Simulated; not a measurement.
Reactions of C2H8AlClSi (`C[SiH](C)[AlH][Cl]`).

Computed with an electronic-structure code on PBE0-D4/def2-TZVP structures; ΔE is electronic, products minus reactants. CCSD(T)/CBS is the MP2 limit (def2-TZVPP, def2-QZVPP) plus CCSD(T) − MP2 in def2-TZVPP, frozen cores. This one scheme is used for every species. Each species was taken in one conformer, which may not be the lowest. Close contacts that the SMILES don't draw, and that count in the energies: Al···F 2.02 Å in `FC[SiH2][AlH][Cl]`.

**Question.** Order these by ΔE at CCSD(T)/CBS, lowest first. (An estimate is asked.)
A. `C[SiH](C)[AlH][Cl]` + `BN` → `BN[SiH](C)C` + `[AlH2][Cl]`
B. `C[SiH](C)[AlH][Cl]` → `[AlH2][Cl]` + `C[Si]C`
C. `C[SiH](C)[AlH][Cl]` + CH₃SH → `C[S][AlH][Cl]` + `C[SiH2]C`
D. `C[SiH](C)[AlH][Cl]` → `[SiH3][AlH][CH2]CCl`
E. `C[SiH](C)[AlH][Cl]` + `FC[SiH2]O[SiH3]` → `C[SiH](C)O[SiH3]` + `FC[SiH2][AlH][Cl]`

**Answer.** C (-114.7 kJ/mol), A (-51.2 kJ/mol), E (-41.4 kJ/mol), B (+229.8 kJ/mol), D (+269.9 kJ/mol).

Largest T1 diagnostic: 0.012, for `BN`.

Wall times of runs on species here: PBE0-D4/def2-TZVP vibrational analysis (7 runs), 2.9 s to 3.4 min each. They ran on 2 to 4 threads of various Arm Neoverse and Intel Xeon processors (where recorded). Some shared hosts; development build.
